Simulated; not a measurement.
Reactions of `C[Si](C)(C)C[Si](C)(F)F`.

Computed with an electronic-structure code on PBE0-D4/def2-TZVP structures; ΔE is electronic, products minus reactants. CBS: MP2 limit from def2 TZ/QZ plus the TZ coupled-cluster correction, frozen cores. This one scheme is used for every species. DFT in def2-TZVPP. For Ge, Se outer-core shells are correlated without core-valence functions, which leaves a few kJ/mol of doubt a bond. Scalar relativity is left out up to krypton. One conformer a species, not always the lowest.

```tsv
reaction	r2SCAN-D4 (eV)	B2PLYP (eV)	CCSD/CBS(def2) (eV)
`C[Si](C)(C)C[Si](C)(F)F` + `C[O][GeH3]` → `C[O][GeH2][CH2][Si](C)(C)C` + `C[SiH](F)F`	0.25	0.19	0.16
`C[Si](C)(C)C[Si](C)(F)F` + `NN` → `C[Si](C)(C)NN` + `C[Si](C)(F)F`	-0.43	-0.48	-0.42
`C[Si](C)(C)C[Si](C)(F)F` + `Cl[Si](Cl)(Cl)[SeH]` → `C[Si](C)(C)[Se][Si](Cl)(Cl)Cl` + `C[Si](C)(F)F`	-0.81	-0.79	-0.82
`C[Si](C)(C)C[Si](C)(F)F` + HCl → `C[Si](C)(C)Cl` + `C[Si](C)(F)F`	-1.13	-1.18	-1.11
`C[Si](C)(C)C[Si](C)(F)F` + H–F → `C[Si](F)(F)F` + `C[Si](C)(C)C`	-1.48	-1.57	-1.47
```

Problem. Give the CCSD(T)/CBS values in the same order. (An estimate is asked.)

Solution. The calculation gave: 0.14, -0.40, -0.84, -1.08, -1.42 eV.

Largest T1 diagnostic: 0.011, for `C[O][GeH3]`.

Wall times of runs on species here: PBE0-D4/def2-TZVP vibrational analysis (9 runs), 1.2 s to 4.7 min each. They ran on 2 to 4 threads of various AMD EPYC, Arm Neoverse and Intel Xeon processors (where recorded). Some shared hosts; development build.
